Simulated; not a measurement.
Values are calculated unless marked as measured or tabulated.
Species: Yb2+. Configuration: [Xe] 4f14. Code: a radial shooting solver on a logarithmic mesh with Libxc functionals. Model: Dirac Kohn-Sham, exchange-only LDA, spin-unpolarised, spherical densities, point nucleus.

Unscreened Slater integrals over Kohn-Sham orbitals (cm^-1). Large and small components are both included.

\begin{tabular}{lr}
integral & value \\ \hline
F0(4f7/2,4f7/2) & 263610 \\
F2(4f7/2,4f7/2) & 121110 \\
F4(4f7/2,4f7/2) & 75233 \\
F6(4f7/2,4f7/2) & 53922 \\
F0(4f7/2,4f5/2) & 266720 \\
F2(4f7/2,4f5/2) & 122770 \\
F4(4f7/2,4f5/2) & 76310 \\
G2(4f7/2,4f5/2) & 122410 \\
G4(4f7/2,4f5/2) & 76098 \\
G6(4f7/2,4f5/2) & 54556 \\
F0(4f7/2,5p3/2) & 160910 \\
F2(4f7/2,5p3/2) & 53093 \\
G2(4f7/2,5p3/2) & 28538 \\
G4(4f7/2,5p3/2) & 21549 \\
F0(4f7/2,5p1/2) & 171910 \\
G4(4f7/2,5p1/2) & 25594 \\
F0(4f5/2,4f5/2) & 269900 \\
F2(4f5/2,4f5/2) & 124510 \\
F4(4f5/2,4f5/2) & 77437 \\
F0(4f5/2,5p3/2) & 161720 \\
F2(4f5/2,5p3/2) & 52546 \\
G2(4f5/2,5p3/2) & 27560 \\
G4(4f5/2,5p3/2) & 20934 \\
F0(4f5/2,5p1/2) & 172870 \\
G2(4f5/2,5p1/2) & 33251 \\
F0(5p3/2,5p3/2) & 133620 \\
F2(5p3/2,5p3/2) & 71404 \\
F0(5p3/2,5p1/2) & 138870 \\
G2(5p3/2,5p1/2) & 73043 \\
F0(5p1/2,5p1/2) & 144990 \\
\end{tabular}

Time and hardware: the calculation behind this needed 0.19 s on one thread (processor not recorded).
